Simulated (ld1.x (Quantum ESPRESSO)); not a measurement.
## Transferability test, TM semilocal potential for polonium (Po)

polonium, norm-conserving Troullier–Martins (semilocal form), made with ld1.x (Quantum ESPRESSO) 7.5 (PBEsol, scalar-relativistic). Core [Xe] 4f14 5d10, reference 6s2 6p4. Waves: 6p (bound): rc 2.45 bohr; 6s (bound): rc 1.40 bohr. Local part: the s channel. Core correction: Bessel-smoothed model core inside 0.95 bohr.

Energies are relative to the spin-unpolarised reference configuration 6s2 6p4; without spin polarisation the order of configurations can differ from experiment.

(1) Give the all-electron excitation energy and the error of the potential for: 6s2 6p3; 6s2 6p2; 6s2 6p1; 6s2 6p3.5; 6s1 6p4; 6s0 6p6; 6s1 6p5.

Levels in the configuration 6s2 6p3.5:

```json
{"level": "6s", "all-electron (eV)": "-20.882", "pseudo (eV)": "-20.887"}
{"level": "6p", "all-electron (eV)": "-9.211", "pseudo (eV)": "-9.214"}
```

Results:

(1)

| valence configuration | charge | ΔE all-electron (eV) | error AE − PS (meV) |
| --- | --- | --- | --- |
| 6s2 6p3 | +1 | 9.247 | -8.8 |
| 6s2 6p2 | +2 | 26.297 | -47 |
| 6s2 6p1 | +3 | 51.863 | -157 |
| 6s2 6p3.5 | +0.5 | 3.702 | -2.5 |
| 6s1 6p4 | +1 | 21.438 | -58 |
| 6s0 6p6 | 0 | 23.311 | -185 |
| 6s1 6p5 | 0 | 11.492 | -41 |

Time and hardware: the calculation behind this took 1.2 s of wall time on one thread (processor not recorded).
